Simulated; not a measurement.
A nudged elastic band was laid between two geometries of CH6NOSi (10 atoms, charge 1, multiplicity 1).

These are results of an electronic-structure code, RKS PBE0/def2-SVP, not measurements.

```yaml
movable_images: 7
climbing_image: yes
spring: 5.0 eV/Å²
optimiser: quadratic models (default)
start_path: IDPP
force_threshold: 0.03 eV/Å
iteration_limit: 35
end_points: relaxed
```

Initial state:

```xyz
10
Properties=species:S:1:pos:R:3
N -0.932 0.786 0.331
Si 0.004 -0.846 0.457
C 1.304 -0.312 -0.891
O 1.138 0.791 -1.355
H -0.941 1.352 1.187
H -1.901 0.709 0.002
H -0.378 1.301 -0.399
H 0.511 -0.922 1.846
H -0.952 -1.902 0.051
H 2.147 -0.957 -1.227
```

Final state:

```xyz
10
Properties=species:S:1:pos:R:3
N -0.687 0.926 0.514
Si 0.146 -0.763 0.567
C 0.827 -0.585 -1.249
O 0.537 0.446 -1.806
H -1.710 0.913 0.606
H -0.447 1.257 -0.456
H -0.327 1.613 1.186
H 1.159 -0.691 1.644
H -0.938 -1.754 0.752
H 1.440 -1.363 -1.759
```

Q: What changes between the two ends?

A: No bond is made or broken. The dihedral H5–N1–Si2–C3 goes from -117 to 117°. The two ends are copies of one structure, up to a mirror image or an exchange of like atoms.

Q: Give the energies along the band, and the barrier.

A: The run converged. The highest image is number 4 of 0 to 8, 2.5 kcal/mol above the ends, which have the same energy within 2 meV. A vibrational analysis at the climbing image gives one clearly imaginary mode, 176i cm⁻¹: a first-order saddle point. Limits of this set-up: the dipole of an ion depends on the origin.

```json
{"image": "0", "path coordinate (Å)": "0.00", "energy (kcal/mol)": "0.0", "dihedral H5–N1–Si2–C3 (°)": "-117"}
{"image": "1", "path coordinate (Å)": "0.43", "energy (kcal/mol)": "0.3", "dihedral H5–N1–Si2–C3 (°)": "-132"}
{"image": "2", "path coordinate (Å)": "0.86", "energy (kcal/mol)": "1.1", "dihedral H5–N1–Si2–C3 (°)": "-149"}
{"image": "3", "path coordinate (Å)": "1.30", "energy (kcal/mol)": "2.1", "dihedral H5–N1–Si2–C3 (°)": "-165"}
{"image": "4", "path coordinate (Å)": "1.73", "energy (kcal/mol)": "2.5", "dihedral H5–N1–Si2–C3 (°)": "180"}
{"image": "5", "path coordinate (Å)": "2.16", "energy (kcal/mol)": "2.1", "dihedral H5–N1–Si2–C3 (°)": "165"}
{"image": "6", "path coordinate (Å)": "2.58", "energy (kcal/mol)": "1.1", "dihedral H5–N1–Si2–C3 (°)": "149"}
{"image": "7", "path coordinate (Å)": "3.01", "energy (kcal/mol)": "0.3", "dihedral H5–N1–Si2–C3 (°)": "132"}
{"image": "8", "path coordinate (Å)": "3.44", "energy (kcal/mol)": "0.0", "dihedral H5–N1–Si2–C3 (°)": "117"}
```

Q: What is the geometry of the highest image?

A: 
```xyz
10
Properties=species:S:1:pos:R:3
N -0.770 0.900 0.457
Si 0.135 -0.766 0.532
C 0.998 -0.569 -1.193
O 0.738 0.457 -1.769
H -1.354 1.105 1.277
H -1.368 0.950 -0.380
H -0.099 1.673 0.344
H 0.996 -0.651 1.733
H -0.958 -1.762 0.628
H 1.681 -1.336 -1.628
```

Q: What are the harmonic wavenumbers there?

A: 176i, 145, 220, 394, 447, 585, 594, 626, 772, 893, 894, 916, 927, 1364, 1393, 1584, 1597, 1812, 2292, 2322, 3000, 3428, 3515, 3541 cm⁻¹.

The band took 8 iterations and about 6 core-minutes.

The run took 5.9 min on 1 thread of Arm Neoverse N1 (shared host), peak memory 0.18 GiB.
